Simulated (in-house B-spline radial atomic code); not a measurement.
The outermost shell (largest non-relativistic mean radius) with and without relativity; Dirac values are averaged over j. Computed with an all-electron radial atomic-structure program (B-spline basis): non-relativistic Hartree-Fock and Dirac-Hartree-Fock, averages of the configuration (point nuclei without relativity, finite nuclei with it).

```
ion     configuration  outermost shell  radius non-relativistic (bohr)  radius Dirac (bohr)  radius change (%)  level non-relativistic (eV)  level Dirac (eV)
Ac+          [Rn] 7s2               7s                           4.521               4.1095            -9.1009                       -9.679           -10.698
Th+      [Rn] 6d1 7s2               7s                          4.3245               3.8783            -10.317                      -10.187           -11.531
Pa+      [Rn] 5f2 7s2               7s                          4.3992               3.9416            -10.401                       -9.950           -11.175
 U+      [Rn] 5f3 7s2               7s                          4.3474               3.8741            -10.886                      -10.069           -11.374
Np+  [Rn] 5f4 6d1 7s1               7s                          4.5001               3.8993             -13.35                       -9.569           -11.254
Pu+      [Rn] 5f6 7s1               7s                          4.6254               4.0062            -13.388                       -9.234           -10.737
```

Time and hardware: 12 timed runs behind this took 0.12 to 2.7 s of wall time each (median 1.1 s), on one thread (processor not recorded).
